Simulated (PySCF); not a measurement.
Molecule: `InChI=1S/C3H8OSi/c1-4-5-2-3-5/h5H,2-3H2,1H3`.

Numbering as in the mapped SMILES `[CH3:1][O:2][SiH:3]1[CH2:4][CH2:5]1`. Each H is labelled by its parent atom. Ha(C4), Ha(C5) are cis to O2 on the ring; Hb(C4), Hb(C5) are trans to O2 on the ring.

Spin–spin couplings on one PBE0-D3(BJ)/def2-SVP geometry, PySCF 2.14, gas phase, non-relativistic, equivalent pairs averaged (spin–dipole term only in couplings to heteroatoms); isotopes ²⁹Si, ¹H, ¹³C, ¹⁷O; functional B3LYP.

**Question.** How do the couplings (Hz) change with the basis set? Times are CPU seconds on shared hosts with different chips, so compare them loosely. Far from the basis limit: 6-31G*, pcJ-0, def2-TZVP, cc-pVTZ.

**Answer.** 
| basis set | functions | ¹J(Si3,H(Si3)) | ¹J(C4,Ha(C4)) | ¹J(C4,Hb(C4)) | ¹J(C1,H(C1)) | ¹J(Si3,C4) | ¹J(O2,Si3) | ¹J(C4,C5) | core-s |
| --- | --- | --- | --- | --- | --- | --- | --- | --- | --- |
| 6-31G* | 90 | -243.7 | 162.3 | 160.8 | 151.0 | -40.0 | -20.4 | 16.2 | 12 |
| pcJ-0 | 93 | -298.3 | 136.3 | 135.7 | 123.5 | -20.3 | -56.6 | -1.7 | 7.3 |
| def2-TZVP | 209 | -242.6 | 150.8 | 151.1 | 139.7 | -27.9 | -36.6 | 5.1 | 34 |
| cc-pVTZ | 266 | -223.9 | 141.7 | 142.6 | 131.1 | -23.1 | -29.8 | 3.1 | 45 |

The Fermi-contact term samples the wavefunction at the nucleus, which is why sets with added tight s functions (names with J) are made for couplings.

Hardware for the timed runs behind this: one thread of Arm Neoverse N1 or Arm Neoverse V1. The machines were shared with other jobs.
